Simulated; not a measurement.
Ideal-gas functions of H₆InNSi, SMILES `N[SiH2][InH2]` at 500 K and 1 bar, from a frequency run at PBE0-D4/def2-TZVP.

Molar mass 162.96 g/mol, point group C1 (symmetry number 1), electronic degeneracy 1, moments of inertia 35.222, 288.222, 316.442 u Å². Harmonic wavenumbers (cm⁻¹, unscaled): 86, 119, 207, 276, 314, 384, 403, 520, 614, 706, 763, 845, 912, 966, 1584, 1776, 1793, 2128, 2194, 3593, 3689.

Use S(trans) = R[1.5 ln M + 2.5 ln T − 1.1517]; rotational temperatures θ = 24.2544 K / I; S(rot) = R[ln(√π/σ · √(T³/θAθBθC)) + 1.5]; for each mode x = 1.438777 ν̃/T, S = R[x/(eˣ − 1) − ln(1 − e⁻ˣ)] and H = RT x/(eˣ − 1); 1 cm⁻¹ = 0.0119627 kJ/mol; R = 8.31446 J/(mol·K).

Question: By hand: the entropy, in J/(mol·K).

Answer: Translation 183.1. Rotation: θ = 0.6886, 0.0842, 0.0766 K, giving 117.3. Vibration, mode by mode: 19.95, 17.27, 12.74, 10.45, 9.43, 7.89, 7.53, 5.70, 4.59, 3.72, 3.27, 2.71, 2.33, 2.06, 0.49, 0.31, 0.30, 0.13, 0.11, 0.00, 0.00, in all 111.0. Electronic 0.0. Sum 411.4 J/(mol·K).

Question: By hand: H − E and G − E in kJ/mol, counted from the electronic energy.

Answer: Zero-point energy ½ × 23872 × 0.0119627 = 142.8; thermal vibration 28.8; translation, rotation and pV give 4 RT = 16.6. H − E = 188.2 kJ/mol, and G − E = 188.2 − 500 × 411.4/1000 = -17.5 kJ/mol.

Vibration gives 27 % of the entropy, 37.2 J/(mol·K) of it from the modes under 150 cm⁻¹: soft modes count most, and the harmonic formula is weakest for them. The sum counts one conformer and one mirror image; others add a mixing term.

Wall times of runs on this molecule (9 atoms): PBE0-D4/def2-TZVP relaxation, 51 s; PBE0-D4/def2-TZVP vibrational analysis, 83 s. They ran on 4 threads (processor not recorded). The program was a development build.
